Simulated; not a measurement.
Ac60+, configuration [Ar] 3d10 4s1.

Method: scalar-relativistic Kohn-Sham, BLYP, spin-polarised, spherical densities, point nucleus; open shells are filled with parallel spins first (spin-orbit coupling, left out, can overturn this in heavy ions); computed with a radial shooting solver on a logarithmic mesh with Libxc functionals.

Energy parts (Ry):
| part | energy |
|---|---|
| total | -45317.3717 |
| kinetic | 53515.5941 |
| electron-nucleus | -105379.9242 |
| Hartree | 7158.5677 |
| exchange-correlation | -611.6092 |

Orbitals (lengths in bohr, moments of r in powers of bohr; <r^-3> diverges for s and p1/2; r(90%) holds 90 % of the orbital's charge):
orbital,occ.,eigenvalue (Ry),<r^4>,r(90%),<r^-3>,<r^2>
1s up,1,-8144.380,2.322e-07,0.0264,-,0.0002865
1s down,1,-8144.249,2.323e-07,0.0264,-,0.0002865
2s up,1,-1718.174,0.00003200,0.0936,-,0.004283
2s down,1,-1718.092,0.00003200,0.0936,-,0.004283
2p up,3,-1485.163,0.00002818,0.0906,41590,0.003765
2p down,3,-1485.084,0.00002818,0.0906,41590,0.003765
3s up,1,-612.6894,0.001045,0.223,-,0.02649
3s down,1,-612.5495,0.001043,0.223,-,0.02648
3p up,3,-546.6876,0.001181,0.230,10470,0.02771
3p down,3,-546.5369,0.001179,0.230,10470,0.02768
3d up,5,-489.6554,0.0008674,0.215,1206,0.02262
3d down,5,-489.5245,0.0008653,0.214,1207,0.02260
4s up,1,-306.0308,0.01388,0.422,-,0.1003
4s down,0,-305.3523,0.01399,0.422,-,0.1005
4p up,0,-280.8710,0.01639,0.440,3786,0.1083
4p down,0,-280.2407,0.01660,0.442,3773,0.1088
5s up,0,-183.3533,0.09986,0.685,-,0.2735

The highest occupied level is 4s up at -4163.8 eV. Summed over all electrons, <r^2> = 0.5773 bohr^2, which gives a Langevin (diamagnetic) susceptibility term of -0.457 x 10^-6 cm^3/mol. For comparison, the ionisation energy in NIST's Atomic Spectra Database is 4175 eV (semi-empirical). In exact Kohn-Sham theory the highest level is minus the ionisation energy, but local and semilocal functionals leave it too shallow, through self-interaction and a potential that decays too fast; potentials with the right tail come closer.

Time and hardware: the run behind this took 0.22 s of wall time on one thread (processor not recorded).
